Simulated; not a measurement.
Problem. Species: neutral polonium. Configuration: [Hg] 6p4. Calculated with a radial shooting solver on a logarithmic mesh with Libxc functionals: Dirac Kohn-Sham, PBE, spin-unpolarised, spherical densities, finite nucleus; open shells are shared between the two j in proportion to 2j + 1; Fermi nuclear charge, rms radius 5.5628 fm. Some entries of the table are withheld. Estimate them.

orbital     occ.  eigenvalue (hartree)  <1/r> (bohr^-1)  <r> (bohr)
1s1/2          2             -3418.966            105.1     0.01554
2s1/2          2             -616.5380            26.11     0.06468
2p1/2          2                   (1)            26.08     0.05291
2p3/2          4                   (2)            20.52     0.06208
3s1/2          2             -149.6105            9.569      0.1681
3p1/2          2             -138.8636            9.483      0.1587
3p3/2          4             -118.5852            8.026      0.1754
3d3/2          4             -100.9200            7.927      0.1521
3d5/2          6             -96.63726            7.608      0.1571
4s1/2          2             -34.78561            4.074      0.3700
4p1/2          2             -30.07731            3.965      0.3704
4p3/2          4             -25.04673            3.462      0.4052
4d3/2          4             -17.37442              (3)      0.4079
4d5/2          6             -16.43558              (4)      0.4189
4f5/2          6              -6.45831            2.836      0.4261
5s1/2          2              -6.28630            1.718      0.8104
4f7/2          8              -6.23864            2.794      0.4321
5p1/2          2              -4.62735            1.599      0.8596
5p3/2          4              -3.63079            1.414      0.9470
5d3/2          4                   (5)            1.143       1.153
5d5/2          6                   (6)            1.101       1.193
6s1/2          2              -0.61678           0.6289       2.061
6p1/2    1.33333              -0.27220           0.5056       2.543
6p3/2    2.66667              -0.18331           0.4308       2.954

Solution. 
(1) 2p1/2 eigenvalue (hartree): -592.9412
(2) 2p3/2 eigenvalue (hartree): -502.6813
(3) 4d3/2 <1/r> (bohr^-1): 3.269
(4) 4d5/2 <1/r> (bohr^-1): 3.157
(5) 5d3/2 eigenvalue (hartree): -1.28983
(6) 5d5/2 eigenvalue (hartree): -1.16343

Run time: the calculation behind this took 0.22 s of wall time on one thread (processor not recorded).
